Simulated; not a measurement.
Starting geometry of a relaxation: [SnH4]+ (intended: bonds Sn1–H2, Sn1–H3, Sn1–H4, Sn1–H5), every atom displaced at random, sigma 0.20 A.

```xyz
5

Sn     0.2062     0.5659     0.2413
H     -1.0745     1.1979    -0.5683
H      0.3460    -1.2066    -0.8191
H     -0.8188    -1.0145     0.8151
H      1.3412     0.4573     0.3309
```
Charge +1, spin multiplicity 2.

Question: Where does a relaxation with B3LYP (VWN5)-D3(BJ)/def2-TZVP with def2 ECPs, unrestricted take it?

Answer: After 19 energy evaluations the energy has fallen by 164.8 kcal/mol and it rearranges; an H2 unit (H3–H4 0.76 Å) sits side-on at Sn1. Against the start: Sn1–H3 (2.07 → 2.37 Å) and Sn1–H4 (1.97 → 2.42 Å) lengthen into the two long contacts of that side-on unit. Newly counted as a bond: H3–H4 (2.02 → 0.76 Å). The end point (Cs): not proven a minimum (small imaginary modes left: 24i cm⁻¹).

Final geometry:
Distances (Å): Sn1–H2 1.730, Sn1–H3 2.369, Sn1–H5 1.730, H3–H4 0.763; angles (°): H2–Sn1–H3 94.1, H2–Sn1–H5 120.1, H3–Sn1–H5 93.9, Sn1–H3–H4 84.5.

A relaxation started from the intended structure with Sn1–H2 stretched by 0.5 Å ends in another minimum, an SnH3 unit with the fourth hydrogen loosely attached, which lies 34.3 kcal/mol higher at this level. At both end points <S²> = 0.75. Spin–orbit coupling is left out, which matters for heavy atoms. Bonds are judged by distance (1.2 times the sum of covalent radii, 1.32 for bridging hydrogen, 1.5 where pieces are held stiffly; atoms across a flat four-ring of two O, N, S or halogen bridges, and doubly bridged s-block atoms, are not joined).
